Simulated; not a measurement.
Values are calculated unless marked as measured or tabulated.
Species: Ra VII. Configuration: [Hg] 6p2.

Code: a radial shooting solver on a logarithmic mesh with Libxc functionals. Model: non-relativistic Kohn-Sham, LDA (Slater exchange, Perdew-Wang correlation), spin-unpolarised, spherical densities, point nucleus; relativity is left out, which matters for an element this heavy.

Energy parts (eV):
| part | energy |
|---|---|
| total | -628061.65 |
| kinetic | 627881.29 |
| electron-nucleus | -1486039.72 |
| Hartree | 240804.87 |
| exchange-correlation | -10708.08 |

Orbitals (lengths in bohr, moments of r in powers of bohr):
| orbital | occ. | eigenvalue (eV) | <r^2> |
|---|---|---|---|
| 1s | 2 | -91569.47 | 0.0003951 |
| 2s | 2 | -15768.00 | 0.006089 |
| 2p | 6 | -15235.06 | 0.004475 |
| 3s | 2 | -3945.260 | 0.03699 |
| 3p | 6 | -3686.523 | 0.03381 |
| 3d | 10 | -3201.727 | 0.02570 |
| 4s | 2 | -1003.236 | 0.1697 |
| 4p | 6 | -886.1060 | 0.1712 |
| 4d | 10 | -668.0531 | 0.1726 |
| 4f | 14 | -367.9863 | 0.1700 |
| 5s | 2 | -257.0360 | 0.7483 |
| 5p | 6 | -213.5861 | 0.8285 |
| 5d | 10 | -138.9076 | 1.078 |
| 6s | 2 | -85.0741 | 3.342 |
| 6p | 2 | -71.7830 | 3.966 |

The highest occupied level is 6p at -71.783 eV. The density falls to 0.001 e/bohr^3 at r = 3.32 bohr. The electron density at the nucleus is 4.904e+05 e/bohr^3. Virial ratio -V/T = 2.00029.

Run time: the run behind this took 0.12 s on one thread (processor not recorded).
